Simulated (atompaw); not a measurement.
**Varying the PAW (atompaw) potential for protactinium (Pa)**

Base potential:

protactinium (Pa), PAW, made with atompaw 4.2.0.5 (PBE, scalar-relativistic). Core [Xe] 4f14 5d10, reference 5f2 6s2 6p6 6d1 7s0 7p0 (charge +2). Waves: 6s (bound): rc 1.80 bohr; 7s (bound, empty): rc 2.65 bohr; 6p (bound): rc 2.20 bohr; 7p (bound, empty): rc 2.65 bohr; 6d (bound): rc 2.65 bohr; 6d channel at -0.45 Ry: rc 2.65 bohr; 5f (bound): rc 1.35 bohr; 5f channel at -0.15 Ry: rc 2.65 bohr. Local part: bessel scheme, radius 2.05 bohr. Core correction: smooth core density matched at 1.75 bohr. Augmentation charge: sinc compensation charge, radius 2.05 bohr; PAW radius 2.65 bohr; waves and projectors: custom polynom2 7 10 vanderbiltortho.

Cutoffs, loose and tight: the cutoffs (Ry, on a coarse ladder) from which the occupation-weighted sum of valence levels, in a spherical-Bessel basis at the reference potential, stays within 10 and 1 mRy of its value at 400 Ry. They see the waves, projectors and local potential, not the compensation charge or the core. A dash means not determined.

Cutoffs are not given where the Bessel-basis levels miss the radial ones by over 6 mRy, ghosts where they miss by over 20 mRy; a channel whose overlap is not positive is not tested.

```tsv
change	outcome	cutoff, loose	cutoff, tight	bound ghosts
base	generated	–	–	none
all radii scaled by about 0.77 (s 1.40, p 1.70, d 2.04, f 1.04 bohr); local potential bessel scheme, radius 1.58 bohr; augmentation sinc compensation charge, radius 1.58 bohr; PAW radius 2.04 bohr; waves and projectors: custom polynom2 7 10 vanderbiltortho; core correction smooth core density matched at 1.36 bohr	generated	–	–	not determined
all radii scaled by about 0.81 (s 1.46, p 1.78, d 2.16, f 1.10 bohr); local potential bessel scheme, radius 1.66 bohr; augmentation sinc compensation charge, radius 1.66 bohr; PAW radius 2.16 bohr; waves and projectors: custom polynom2 7 10 vanderbiltortho; core correction smooth core density matched at 1.42 bohr	generated	–	–	not determined
all radii scaled by about 0.90 (s 1.62, p 1.98, d 2.40, f 1.22 bohr); local potential bessel scheme, radius 1.86 bohr; augmentation sinc compensation charge, radius 1.86 bohr; PAW radius 2.40 bohr; waves and projectors: custom polynom2 7 10 vanderbiltortho; core correction smooth core density matched at 1.58 bohr	failed: atompaw: The overlap operator has at least one negative eigenvalue!	–	–	–
all radii scaled by about 1.04 (s 1.86, p 2.28, d 2.76, f 1.40 bohr); local potential bessel scheme, radius 2.12 bohr; augmentation sinc compensation charge, radius 2.12 bohr; PAW radius 2.76 bohr; waves and projectors: custom polynom2 7 10 vanderbiltortho; core correction smooth core density matched at 1.82 bohr	generated	300 Ry	over 300 Ry	none
all radii scaled by about 1.15 (s 2.06, p 2.52, d 3.04, f 1.54 bohr); local potential bessel scheme, radius 2.34 bohr; augmentation sinc compensation charge, radius 2.34 bohr; PAW radius 3.04 bohr; waves and projectors: custom polynom2 7 10 vanderbiltortho; core correction smooth core density matched at 2.00 bohr	generated	230 Ry	over 300 Ry	none
all radii scaled by about 1.21 (s 2.18, p 2.66, d 3.20, f 1.62 bohr); local potential bessel scheme, radius 2.48 bohr; augmentation sinc compensation charge, radius 2.48 bohr; PAW radius 3.20 bohr; waves and projectors: custom polynom2 7 10 vanderbiltortho; core correction smooth core density matched at 2.12 bohr	generated	160 Ry	300 Ry	none
all radii scaled by about 1.26 (s 2.28, p 2.78, d 3.36, f 1.70 bohr); local potential bessel scheme, radius 2.60 bohr; augmentation sinc compensation charge, radius 2.60 bohr; PAW radius 3.36 bohr; waves and projectors: custom polynom2 7 10 vanderbiltortho; core correction smooth core density matched at 2.22 bohr	generated	90 Ry	260 Ry	none
```

Reading the sweep of the scale of all radii (base = 1) (base included, trends over the rows without a ghost): The loose cutoff falls from 300 Ry at 1.04 to 90 Ry at 1.26. A larger radius leaves more room for a smooth pseudo-wave, so fewer plane waves are needed; a smaller one forces it to follow the all-electron wave where it bends sharply. The generation fails at 0.9.

Run times: 8 timed runs behind this (1 unconverged or failed) lasted 16 to 18 s of wall time each (median 18 s), on one thread (processor not recorded).
